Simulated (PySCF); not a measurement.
Electron correlation in Ta⁶⁴⁺ (tantalum, charge +64)

[He] 2s2 2p5, 2P determinant. Computed with PySCF 2.14 in an even-tempered Gaussian basis (15 s from 42 bohr⁻², ratio 2.5; 9 p from 54 bohr⁻², ratio 2.5; 5 d from 210 bohr⁻², ratio 2.7; 4 f from 320 bohr⁻², ratio 2.7), with no relativity, point nucleus. Frozen: nothing; 9 electrons correlated; the 10 highest virtual orbitals of each spin left out.

```tsv
level	correlation energy (mhartree)
CCSD	-321.07
(T)	-0.03
CCSD(T)	-321.10
```

Diagnostics: T1 = 2.3e-05, D1 = 0.0001, largest double amplitude 0.004.

A non-relativistic calculation at this Z misses sizeable relativistic shifts. Spin-orbit coupling, absent here, splits the open shell strongly.

Cost of the coupled-cluster step: roughly 40 core-seconds, for 9 correlated electrons.

At this charge a non-relativistic calculation is a model, useful for the Z dependence of the correlation energy.
